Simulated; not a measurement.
Am89+, 6 electrons, occupied as [He] 2s2 2p2 (the NIST ground configuration).

Calculated with a radial shooting solver on a logarithmic mesh with Libxc functionals: scalar-relativistic Kohn-Sham, PBE, spin-polarised, spherical densities, finite nucleus; open shells are filled with parallel spins first (spin-orbit coupling, left out, can overturn this in heavy ions); Fermi nuclear charge, rms radius 5.9048 fm.

Energy parts (eV):
| part | energy |
|---|---|
| total | -414646.22 |
| kinetic | 546066.19 |
| electron-nucleus | -970505.53 |
| Hartree | 13293.02 |
| exchange-correlation | -3499.90 |

Orbitals (lengths in bohr, moments of r in powers of bohr; <r^-3> diverges for s and p1/2):
| orbital | occ. | eigenvalue (eV) | <r^-3> | <r^4> |
|---|---|---|---|---|
| 1s up | 1 | -137083.1 | - | 1.629e-07 |
| 1s down | 1 | -137032.5 | - | 1.626e-07 |
| 2s up | 1 | -34138.04 | - | 0.00001952 |
| 2s down | 1 | -34040.12 | - | 0.00001962 |
| 2p up | 2 | -30016.29 | 58930 | 0.00001736 |
| 2p down | 0 | -29908.58 | 58820 | 0.00001749 |

The highest occupied level is 2p up at -30016 eV. Summed over all electrons, <r^2> = 0.01315 bohr^2, which gives a Langevin (diamagnetic) susceptibility term of -0.0104 x 10^-6 cm^3/mol. Spin moment in Bohr magnetons: 2.

Run time: the run behind this took 0.07 s (wall time) on one thread (processor not recorded).
